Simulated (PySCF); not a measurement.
CH9NSi4, SMILES [SiH3][Si@H]1[SiH2]C=N[SiH2]1. Heavy atoms are numbered as in [SiH3:1][Si@H:2]1[SiH2:3][CH:4]=[N:5][SiH2:6]1. Hydrogens are named by the atom that carries them.

Geometry optimised at PBE-D3(BJ)/def2-SVP. The structure was generated by enumeration; whether it is a known compound was not checked.

These are PySCF with PBE/def2-TZVP values and carry that method's errors.

ESP charges are fitted to the potential on shells at 1.4 to 2.0 van der Waals radii. Atomic charges (e), one atom of each kind:

```tsv
atom	Mulliken	Löwdin	ESP fit	meta-Löwdin	IAO
Si1 (SiH3)	0.02	0.09	0.00	0.19	0.28
Si2 (SiH)	-0.05	-0.03	0.04	-0.07	-0.07
Si3 (SiH2)	0.06	0.17	0.06	0.27	0.36
C4 (CH)	-0.08	-0.34	0.25	-0.13	-0.18
N5	-0.21	0.00	-0.45	-0.39	-0.46
Si6 (SiH2)	0.21	0.14	0.25	0.45	0.57
H on Si1	-0.01	-0.02	-0.01	-0.06	-0.08
H on Si2	0.00	0.00	-0.02	-0.03	-0.05
H on Si3	-0.01	-0.01	-0.04	-0.05	-0.08
H on C4	0.11	0.13	0.04	0.11	0.14
H on Si6	-0.01	-0.02	-0.04	-0.06	-0.09
```

Computed Mayer and Wiberg (Löwdin basis) orders of the bonds:
```tsv
bond	Mayer	Wiberg
Si1–Si2	0.97	1.17
Si2–Si3	0.97	1.08
Si3–C4	0.92	1.09
C4–N5	1.91	2.35
Si2–Si6	0.89	1.04
N5–Si6	1.08	1.28
```
